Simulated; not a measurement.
Species: the astatine ion At5+. Configuration: [Hg].

Calculated with a radial shooting solver on a logarithmic mesh with Libxc functionals: scalar-relativistic Kohn-Sham, SCAN, spin-polarised, spherical densities, finite nucleus; meta-GGA in the generalised Kohn-Sham scheme; Fermi nuclear charge, rms radius 5.5391 fm.

Energy parts (eV):
total: -622004.46
kinetic: 710174.28
electron-nucleus: -1553730.52
Hartree: 232734.74
exchange-correlation: -11182.96

Orbitals (lengths in bohr, moments of r in powers of bohr):
| orbital | occ. | eigenvalue (eV) | <r> | <r^4> | <1/r> |
|---|---|---|---|---|---|
| 1s | 2 | -96023.98 | 0.01529 | 2.956e-07 | 107.2 |
| 2s | 2 | -17486.24 | 0.06428 | 0.00004195 | 25.24 |
| 2p | 6 | -14880.78 | 0.05882 | 0.00003572 | 21.86 |
| 3s | 2 | -4322.673 | 0.1658 | 0.001492 | 9.350 |
| 3p | 6 | -3579.722 | 0.1684 | 0.001698 | 8.378 |
| 3d | 10 | -2853.765 | 0.1529 | 0.001309 | 7.829 |
| 4s | 2 | -1067.680 | 0.3631 | 0.03172 | 4.039 |
| 4p | 6 | -823.3070 | 0.3880 | 0.04288 | 3.615 |
| 4d | 10 | -549.7726 | 0.4062 | 0.05648 | 3.257 |
| 4f | 14 | -251.7132 | 0.4176 | 0.08085 | 2.883 |
| 5s | 2 | -244.5620 | 0.7901 | 0.6916 | 1.734 |
| 5p | 6 | -174.1681 | 0.8929 | 1.167 | 1.499 |
| 5d | 10 | -94.5458 | 1.100 | 2.988 | 1.190 |
| 6s | 2 | -69.1853 | 1.777 | 17.10 | 0.7275 |

The highest occupied level is 6s at -69.185 eV. Summed over all electrons, <r^2> = 34.29 bohr^2, which gives a Langevin (diamagnetic) susceptibility term of -27.2 x 10^-6 cm^3/mol. The electron density at the nucleus is 3.806e+06 e/bohr^3 (large components only). The density falls to 0.001 e/bohr^3 at r = 3.11 bohr. For comparison, the ionisation energy in NIST's Atomic Spectra Database is 72 eV (theoretical). In exact Kohn-Sham theory the highest level is minus the ionisation energy, but local and semilocal functionals leave it too shallow, through self-interaction and a potential that decays too fast; potentials with the right tail come closer.

Beside tabulated values, note that scalar-relativistic runs lack spin-orbit coupling.

Run time: the run behind this took 0.27 s of wall time on one thread (processor not recorded).
